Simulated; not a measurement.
Task: Lr XXXVIII, configuration [Kr] 4d10 4f14 5s2 5p4. Method: scalar-relativistic Kohn-Sham, SCAN, spin-polarised, spherical densities, finite nucleus; open shells are filled with parallel spins first (spin-orbit coupling, left out, can overturn this in heavy ions); meta-GGA in the generalised Kohn-Sham scheme; Fermi nuclear charge, rms radius 5.95 fm (estimated from 0.836 A^(1/3) + 0.57 fm); computed with a radial shooting solver on a logarithmic mesh with Libxc functionals. Some entries of the table are withheld. Estimate them.

| orbital | occ. | eigenvalue (eV) | <1/r> (bohr^-1) |
|---|---|---|---|
| 1s up | 1 | -155153.7 | 153.0 |
| 1s down | 1 | -155152.8 | 153.0 |
| 2s up | 1 | -31401.64 | 36.18 |
| 2s down | 1 | -31400.99 | 36.18 |
| 2p up | 3 | -25125.95 | 28.00 |
| 2p down | 3 | -25125.02 | 28.00 |
| 3s up | 1 | -9118.828 | 13.17 |
| 3s down | 1 | -9117.988 | 13.17 |
| 3p up | 3 | -7412.594 | 10.93 |
| 3p down | 3 | -7411.726 | 10.93 |
| 3d up | 5 | -6187.522 | 9.971 |
| 3d down | 5 | -6186.586 | 9.971 |
| 4s up | 1 | -3327.104 | 5.816 |
| 4s down | 1 | -3326.129 | 5.811 |
| 4p up | 3 | -2764.473 | 4.962 |
| 4p down | 3 | -2763.828 | 4.960 |
| 4d up | 5 | -2291.071 | 4.487 |
| 4d down | 5 | -2290.059 | 4.488 |
| 4f up | 7 | -1829.450 | 4.163 |
| 4f down | 7 | -1828.052 | 4.165 |
| 5s up | 1 | (1) | 2.898 |
| 5s down | 1 | (2) | 2.909 |
| 5p up | 3 | (3) | 2.553 |
| 5p down | 1 | (4) | 2.559 |

Result: 
(1) 5s up eigenvalue (eV): -1589.996
(2) 5s down eigenvalue (eV): -1583.788
(3) 5p up eigenvalue (eV): -1382.279
(4) 5p down eigenvalue (eV): -1375.223

The calculation behind this took 0.28 s of wall time on one thread (processor not recorded).
